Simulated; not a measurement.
Calculated with an electronic-structure code (gas phase, PBE0-D4/def2-TZVP geometries, no zero-point term in ΔE). CCSD(T)/CBS adds triple-zeta CCSD(T) − MP2 to the extrapolated MP2 energy (def2 sets, frozen cores). This one scheme is used for every species. Functionals use def2-TZVPP. Each species was taken in one conformer, which may not be the lowest.

Reaction (formal exchange of groups at the Si–Al bond): `[NH2][Al]([OH])[SiH2]Cl` + `BCC=O` → `BC(C=O)[SiH2]Cl` + `[NH2][AlH][OH]`

```
                  species  r2SCAN-D4 energy (Eh)
`[NH2][Al]([OH])[SiH2]Cl`            -1125.20130
                  `BCC=O`             -179.22187
        `BC(C=O)[SiH2]Cl`             -929.54833
         `[NH2][AlH][OH]`             -374.87797
```

(1) Work out ΔE.

Largest T1 diagnostic among the species: 0.014.

Answers

(1) ΔE = (-929.54833) + (-374.87797) − (-1125.20130) − (-179.22187) = -0.00313 Eh = -2.0 kcal/mol. CCSD(T)/CBS gives -2.4 kcal/mol.

The D4 term adds −1.9 kcal/mol with B3LYP and −1.0 kcal/mol with PBE0; it sums over pairs of atoms, weighted by their polarisabilities, and B3LYP, whose exchange is more repulsive, gets the larger term. In def2-TZVPP, CCSD(T) changes the Hartree–Fock value by −2.7 kcal/mol (the triples alone add −0.6 kcal/mol) and MP2 changes it by −5.1 kcal/mol.

B3LYP here is the variant with VWN-RPA as its local correlation; programs differ in this.

Wall-clock times of runs on species here (7 to 12 atoms): PBE0-D4/def2-TZVPP single point (4 runs), 2.1 to 5 s each; CCSD(T)/def2-TZVPP single point (4 runs), 16 s to 6.5 min each. They ran on 2 to 4 threads of Arm Neoverse V1 or Arm Neoverse V2 (where recorded). Some hosts were shared with other jobs. The program was a development build.
